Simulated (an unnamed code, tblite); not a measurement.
Cost and result up the ladder for AuMe3(PF3) (C3H9AuF3P) (17 atoms). Charge 0, multiplicity 1. Geometry: PBE-D4/def2-SVP.

```
atom   x (Å)   y (Å)   z (Å)
 Au1  -0.021   0.070   0.081
  C2   0.003  -2.060   0.446
  H3   1.054  -2.401   0.550
  H4  -0.480  -2.654  -0.357
  H5  -0.530  -2.265   1.394
  C6  -0.246   0.364   2.121
  H7  -0.063   1.421   2.386
  H8   0.455  -0.305   2.653
  H9  -1.288   0.082   2.372
 C10  -0.045   2.197  -0.164
 H11   0.846   2.623   0.340
 H12  -0.953   2.603   0.324
 H13  -0.038   2.516  -1.225
 P14   0.251  -0.400  -2.182
 F15   0.282   0.748  -3.301
 F16  -0.825  -1.371  -2.861
 F17   1.597  -1.167  -2.578
```

The unnamed code on 4 threads of Arm Neoverse N1 on a shared host; xTB runs through tblite. Times are rough, summed over both states, and most runs start from the orbitals of an earlier one. PBE0-D4/def2-TZVP serves as the yardstick here, not as an exact answer. The other state is a doublet.

In the def2 sets Au takes a core potential; there is no spin–orbit coupling. The xTB rows come from tblite.

Raw xTB energies of ions are shifted by several eV.

```json
{"level": "GFN2-xTB", "functions": "51", "wall time": "-", "vertical IE (eV)": "12.72", "difference from PBE0-D4/def2-TZVP (eV)": "4.12"}
{"level": "GFN1-xTB", "functions": "60", "wall time": "-", "vertical IE (eV)": "14.12", "difference from PBE0-D4/def2-TZVP (eV)": "5.52"}
{"level": "PBE-D4/def2-TZVP", "functions": "317", "wall time": "26 s", "vertical IE (eV)": "8.54", "difference from PBE0-D4/def2-TZVP (eV)": "-0.05"}
{"level": "r2SCAN-D4/def2-TZVP", "functions": "317", "wall time": "54 s", "vertical IE (eV)": "8.46", "difference from PBE0-D4/def2-TZVP (eV)": "-0.14"}
{"level": "PBE0-D4/def2-TZVP (with forces)", "functions": "317", "wall time": "75 s", "vertical IE (eV)": "8.59", "difference from PBE0-D4/def2-TZVP (eV)": "0.00"}
```
